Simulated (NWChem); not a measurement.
C₄H₆O; SMILES CC1=CCO1

```xyz
11

C      0.0516     1.8815     0.0149
C     -0.1067     0.4145     0.0024
C     -1.0446    -0.5289    -0.2020
C      0.0428    -1.5285     0.0703
O      0.9583    -0.4183     0.2666
H      0.3993     2.2234     1.0028
H      0.8055     2.1942    -0.7252
H     -0.9017     2.3734    -0.2175
H     -2.1015    -0.5605    -0.4498
H     -0.0369    -2.1310     0.9898
H      0.3763    -2.1607    -0.7687
```
Atoms are numbered in this order, from 1.

Program: NWChem. Coordinates come from a PBE0/def2-SVP optimisation. Level: B3LYP/def2-SVP with SMD (1 M gas to 1 M solution), gas-phase geometry.

| solvent | dielectric constant | solvation free energy (kcal/mol) | cavity-dispersion-structure term (kcal/mol) | dipole in solution (D) |
|---|---|---|---|---|
| water | 78.4 | -1.9 | 2.8 | 1.37 |
| dichloromethane | 8.93 | -4.7 | -1.7 | 1.15 |
| chloroform | 4.71 | -4.4 | -1.6 | 1.15 |
| cyclohexanone | 15.6 | -4.0 | -1.1 | 1.13 |
| diethyl ether | 4.24 | -4.5 | … | 1.11 |

What belongs in the gaps?


- diethyl ether, cavity-dispersion-structure term (kcal/mol): -2.2
